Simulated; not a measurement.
Species: W2+. Configuration: [Xe] 4f14 5d4.

Calculated with a radial shooting solver on a logarithmic mesh with Libxc functionals: scalar-relativistic Kohn-Sham, PBE, spin-polarised, spherical densities, finite nucleus; open shells are filled with parallel spins first (spin-orbit coupling, left out, can overturn this in heavy ions); Fermi nuclear charge, rms radius 5.3658 fm.

Energy parts (hartree):
| part | energy |
|---|---|
| total | -16139.1909 |
| kinetic | 17776.5867 |
| electron-nucleus | -39857.1638 |
| Hartree | 6263.7746 |
| exchange-correlation | -322.3884 |

Orbitals (lengths in bohr, moments of r in powers of bohr; <r^-3> diverges for s and p1/2; r(max) is where P^2 peaks):
[
 {"orbital": "1s up", "occ.": "1", "eigenvalue (hartree)": "-2553.563", "r(max)": "0.01146", "<r^-3>": "-", "<r^2>": "0.0004631", "<r>": "0.01835"},
 {"orbital": "1s down", "occ.": "1", "eigenvalue (hartree)": "-2553.563", "r(max)": "0.01146", "<r^-3>": "-", "<r^2>": "0.0004631", "<r>": "0.01835"},
 {"orbital": "2s up", "occ.": "1", "eigenvalue (hartree)": "-441.2491", "r(max)": "0.06568", "<r^-3>": "-", "<r^2>": "0.007121", "<r>": "0.07758"},
 {"orbital": "2s down", "occ.": "1", "eigenvalue (hartree)": "-441.2425", "r(max)": "0.06568", "<r^-3>": "-", "<r^2>": "0.007121", "<r>": "0.07758"},
 {"orbital": "2p up", "occ.": "3", "eigenvalue (hartree)": "-386.0573", "r(max)": "0.05388", "<r^-3>": "19750", "<r^2>": "0.005892", "<r>": "0.06944"},
 {"orbital": "2p down", "occ.": "3", "eigenvalue (hartree)": "-386.0521", "r(max)": "0.05388", "<r^-3>": "19750", "<r^2>": "0.005891", "<r>": "0.06944"},
 {"orbital": "3s up", "occ.": "1", "eigenvalue (hartree)": "-102.0705", "r(max)": "0.1853", "<r^-3>": "-", "<r^2>": "0.04622", "<r>": "0.2011"},
 {"orbital": "3s down", "occ.": "1", "eigenvalue (hartree)": "-102.0689", "r(max)": "0.1853", "<r^-3>": "-", "<r^2>": "0.04622", "<r>": "0.2011"},
 {"orbital": "3p up", "occ.": "3", "eigenvalue (hartree)": "-85.71844", "r(max)": "0.1834", "<r^-3>": "4404", "<r^2>": "0.04698", "<r>": "0.2013"},
 {"orbital": "3p down", "occ.": "3", "eigenvalue (hartree)": "-85.71659", "r(max)": "0.1834", "<r^-3>": "4404", "<r^2>": "0.04698", "<r>": "0.2013"},
 {"orbital": "3d up", "occ.": "5", "eigenvalue (hartree)": "-66.88570", "r(max)": "0.1494", "<r^-3>": "565.9", "<r^2>": "0.03897", "<r>": "0.1824"},
 {"orbital": "3d down", "occ.": "5", "eigenvalue (hartree)": "-66.88157", "r(max)": "0.1494", "<r^-3>": "565.8", "<r^2>": "0.03897", "<r>": "0.1824"},
 {"orbital": "4s up", "occ.": "1", "eigenvalue (hartree)": "-21.51944", "r(max)": "0.4206", "<r^-3>": "-", "<r^2>": "0.2282", "<r>": "0.4496"},
 {"orbital": "4s down", "occ.": "1", "eigenvalue (hartree)": "-21.51400", "r(max)": "0.4207", "<r^-3>": "-", "<r^2>": "0.2282", "<r>": "0.4496"},
 {"orbital": "4p up", "occ.": "3", "eigenvalue (hartree)": "-16.15367", "r(max)": "0.4411", "<r^-3>": "1023", "<r^2>": "0.2599", "<r>": "0.4780"},
 {"orbital": "4p down", "occ.": "3", "eigenvalue (hartree)": "-16.14871", "r(max)": "0.4412", "<r^-3>": "1023", "<r^2>": "0.2599", "<r>": "0.4780"},
 {"orbital": "4d up", "occ.": "5", "eigenvalue (hartree)": "-9.34587", "r(max)": "0.4522", "<r^-3>": "112.5", "<r^2>": "0.3031", "<r>": "0.5114"},
 {"orbital": "4d down", "occ.": "5", "eigenvalue (hartree)": "-9.33991", "r(max)": "0.4522", "<r^-3>": "112.5", "<r^2>": "0.3028", "<r>": "0.5112"},
 {"orbital": "4f up", "occ.": "7", "eigenvalue (hartree)": "-1.80757", "r(max)": "0.4288", "<r^-3>": "19.01", "<r^2>": "0.4691", "<r>": "0.6102"},
 {"orbital": "4f down", "occ.": "7", "eigenvalue (hartree)": "-1.79351", "r(max)": "0.4286", "<r^-3>": "19.16", "<r^2>": "0.4589", "<r>": "0.6050"},
 {"orbital": "5s up", "occ.": "1", "eigenvalue (hartree)": "-3.51477", "r(max)": "0.9649", "<r^-3>": "-", "<r^2>": "1.290", "<r>": "1.071"},
 {"orbital": "5s down", "occ.": "1", "eigenvalue (hartree)": "-3.45187", "r(max)": "0.9603", "<r^-3>": "-", "<r^2>": "1.270", "<r>": "1.063"},
 {"orbital": "5p up", "occ.": "3", "eigenvalue (hartree)": "-2.20892", "r(max)": "1.096", "<r^-3>": "144.7", "<r^2>": "1.779", "<r>": "1.253"},
 {"orbital": "5p down", "occ.": "3", "eigenvalue (hartree)": "-2.12374", "r(max)": "1.087", "<r^-3>": "149.7", "<r^2>": "1.746", "<r>": "1.241"},
 {"orbital": "5d up", "occ.": "4", "eigenvalue (hartree)": "-0.77023", "r(max)": "1.481", "<r^-3>": "7.617", "<r^2>": "4.061", "<r>": "1.863"},
 {"orbital": "5d down", "occ.": "0", "eigenvalue (hartree)": "-0.66195", "r(max)": "1.462", "<r^-3>": "7.746", "<r^2>": "4.149", "<r>": "1.877"},
 {"orbital": "6s up", "occ.": "0", "eigenvalue (hartree)": "-0.73660", "r(max)": "2.453", "<r^-3>": "-", "<r^2>": "8.512", "<r>": "2.756"},
 {"orbital": "6p up", "occ.": "0", "eigenvalue (hartree)": "-0.49578", "r(max)": "3.071", "<r^-3>": "17.35", "<r^2>": "13.39", "<r>": "3.456"}
]

The highest occupied level is 5d up at -20.959 eV. Spin moment in Bohr magnetons: 4. The density falls to 0.001 e/bohr^3 at r = 3.71 bohr.

Cost: the run behind this took 0.4 s of wall time on one thread (processor not recorded).
